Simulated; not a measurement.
# Molecular dynamics of Si₁₀H₅F

The input (input.yaml):

```yaml
accuracy: low
crystal:
  lattice:
    - [7.67918, 0.0, 0.0]
    - [0.0, 7.67918, 0.0]
    - [0.0, 0.0, 22.254362]
  atoms:
    - { symbol: H, position: [0.409392, 0.0, 0.044935] }
    - { symbol: H, position: [0.090608, 0.0, 0.044935] }
    - { symbol: H, position: [0.909392, 0.0, 0.044935] }
    - { symbol: H, position: [0.590608, 0.0, 0.044935] }
    - { symbol: H, position: [0.409392, 0.5, 0.044935] }
    - { symbol: H, position: [0.090608, 0.5, 0.044935] }
    - { symbol: H, position: [0.909392, 0.5, 0.044935] }
    - { symbol: H, position: [0.590608, 0.5, 0.044935] }
    - { symbol: Si, position: [0.25, 0.0, 0.0838263] }
    - { symbol: Si, position: [0.75, 0.0, 0.0838263] }
    - { symbol: Si, position: [0.25, 0.5, 0.0838263] }
    - { symbol: Si, position: [0.75, 0.5, 0.0838263] }
    - { symbol: Si, position: [0.25, 0.25, 0.1448255] }
    - { symbol: Si, position: [0.75, 0.25, 0.1448255] }
    - { symbol: Si, position: [0.25, 0.75, 0.1448255] }
    - { symbol: Si, position: [0.75, 0.75, 0.1448255] }
    - { symbol: Si, position: [0.0, 0.25, 0.2058248] }
    - { symbol: Si, position: [0.5, 0.25, 0.2058248] }
    - { symbol: Si, position: [0.0, 0.75, 0.2058248] }
    - { symbol: Si, position: [0.5, 0.75, 0.2058248] }
    - { symbol: Si, position: [0.0, 0.0, 0.2668241] }
    - { symbol: Si, position: [0.5, 0.0, 0.2668241] }
    - { symbol: Si, position: [0.0, 0.5, 0.2668241] }
    - { symbol: Si, position: [0.5, 0.5, 0.2668241] }
    - { symbol: Si, position: [0.25, 0.0969069, 0.326026] }
    - { symbol: Si, position: [0.75, 0.0969069, 0.326026] }
    - { symbol: Si, position: [0.25, 0.4030931, 0.3098494] }
    - { symbol: Si, position: [0.75, 0.4030931, 0.3098494] }
    - { symbol: H, position: [0.25, 0.4689802, 0.3709098] }
    - { symbol: H, position: [0.75, 0.4689802, 0.3709098] }
    - { symbol: F, position: [0.4217225, 0.2076203, 0.5195726] }
    - { symbol: F, position: [0.3808069, 0.0272882, 0.5218193] }
basis:
  ecutwfc: 420.0
kpoints:
  mp_grid: { grid: [1, 1, 1] }
hamiltonian:
  xc: pbesol
  pseudopotentials: { kind: paw, paw: { folder: soft_1 } }
scf:
  occupations: { method: fermi_dirac, width: 0.02 }
  lower_state_search: "off"
md:
  timestep: 0.5
  n_steps: 240
  ensemble: nve
  initial_velocities: zero
  seed: 536952
  initial_site_velocities:
    - { site: 30, velocity: [0.004581, 0.0, -0.005459] }
    - { site: 31, velocity: [0.004581, 0.0, -0.005459] }
  constraints: [{ sites: [0, 1, 2, 3, 4, 5, 6, 7, 8, 9, 10, 11] }]
```

Run as:

```bash
$ dft run input.yaml --threads 1 --pin off --max-ram 3072MiB --backend cpu --events-out ev --progress --plain --runs-dir out
```

It starts from an unrelaxed structure (largest force component 1.81 eV/Å).

Output, in part (step lines):

```
md step     0: t =     0.00 fs  T =    38.7 K  F+E_penalty+E_count = -14167.71195294 eV  E_kin = 0.100000 eV  conserved = -14167.61195251 eV  (24 SCF iters)
md step     1: t =     0.50 fs  T =    40.3 K  F+E_penalty+E_count = -14167.71611748 eV  E_kin = 0.104125 eV  conserved = -14167.61199240 eV  (11 SCF iters)
md step     2: t =     1.00 fs  T =    44.8 K  F+E_penalty+E_count = -14167.72787337 eV  E_kin = 0.115771 eV  conserved = -14167.61210212 eV  (11 SCF iters)
md step     3: t =     1.50 fs  T =    51.5 K  F+E_penalty+E_count = -14167.74549623 eV  E_kin = 0.133241 eV  conserved = -14167.61225508 eV  (12 SCF iters)
md step     4: t =     2.00 fs  T =    59.6 K  F+E_penalty+E_count = -14167.76656509 eV  E_kin = 0.154148 eV  conserved = -14167.61241696 eV  (12 SCF iters)
md step     5: t =     2.50 fs  T =    68.1 K  F+E_penalty+E_count = -14167.78848822 eV  E_kin = 0.175932 eV  conserved = -14167.61255596 eV  (4 SCF iters)
md step     6: t =     3.00 fs  T =    76.0 K  F+E_penalty+E_count = -14167.80900208 eV  E_kin = 0.196353 eV  conserved = -14167.61264953 eV  (3 SCF iters)
md step     7: t =     3.50 fs  T =    82.7 K  F+E_penalty+E_count = -14167.82652816 eV  E_kin = 0.213840 eV  conserved = -14167.61268832 eV  (5 SCF iters)
[... lines left out ...]
```

The steps, from the saved trajectory:

```
time (fs)  T (K)  potential energy less start (eV)  conserved less start (meV/atom)
      0.0     39                             0.000                             0.00
      4.0     88                            -0.128                            -0.02
      8.0    119                            -0.207                            -0.01
     12.0    221                            -0.473                            -0.02
     16.0    272                            -0.603                            -0.01
     20.0    357                            -0.823                            -0.03
     24.0    355                            -0.818                            -0.01
     28.0    375                            -0.869                            -0.03
     32.0    319                            -0.726                             0.00
     36.0    312                            -0.708                            -0.03
     40.0    259                            -0.569                             0.00
     44.0    280                            -0.626                            -0.02
     48.0    268                            -0.592                             0.00
     52.0    324                            -0.738                            -0.03
     56.0    325                            -0.742                            -0.01
     60.0    377                            -0.876                            -0.03
     64.0    362                            -0.836                             0.00
     68.0    386                            -0.898                            -0.03
     72.0    334                            -0.763                            -0.01
     76.0    322                            -0.734                            -0.03
     80.0    246                            -0.536                             0.00
     84.0    232                            -0.500                            -0.02
     88.0    186                            -0.381                             0.00
     92.0    221                            -0.473                            -0.03
     96.0    223                            -0.478                             0.00
    100.0    285                            -0.638                            -0.03
    104.0    289                            -0.647                            -0.01
    108.0    328                            -0.749                            -0.03
    112.0    292                            -0.655                            -0.01
    116.0    289                            -0.649                            -0.02
    120.0    243                            -0.528                            -0.01
```

All steps were run. The conserved energy stayed within 0.031 meV per atom of its start (net change -0.0063 meV per atom), so the integration is sound. A run of 0.12 ps of so small a system gives no equilibrium averages. Limits of this set-up: coarse k mesh, slab without dipole correction, no dispersion correction for a molecule that may bind weakly, PAW files made for another functional, low accuracy level.

Mean squared displacements from the first frame to the last: H 0.02 Å², Si 0.08 Å², F 0.86 Å².

Last frame:

```xyz
32
Lattice="7.6792 0.0000 0.0000 0.0000 7.6792 0.0000 0.0000 0.0000 22.2544" Properties=species:S:1:pos:R:3
H 3.144 0.000 1.000
H 0.696 0.000 1.000
H 6.983 0.000 1.000
H 4.535 0.000 1.000
H 3.144 3.840 1.000
H 0.696 3.840 1.000
H 6.983 3.840 1.000
H 4.535 3.840 1.000
Si 1.920 0.000 1.865
Si 5.759 0.000 1.865
Si 1.920 3.840 1.865
Si 5.759 3.840 1.865
Si 1.920 1.921 3.148
Si 5.760 1.921 3.148
Si 1.920 5.689 3.211
Si 5.760 5.688 3.211
Si 0.002 2.062 4.329
Si 3.839 2.061 4.327
Si 0.001 5.686 4.559
Si 3.839 5.687 4.559
Si -0.004 -0.016 5.658
Si 3.844 -0.016 5.656
Si 0.002 3.713 5.831
Si 3.839 3.713 5.828
Si 1.920 0.770 6.521
Si 5.758 0.765 6.546
Si 1.921 3.188 7.026
Si 5.759 3.189 7.021
H 1.921 3.609 8.537
H 5.758 3.617 8.531
F 3.810 1.648 10.818
F 3.448 0.176 10.868
```

The run took 21 min on 1 thread of Arm Neoverse V2, with other jobs on the host, peak memory 0.91 GiB.
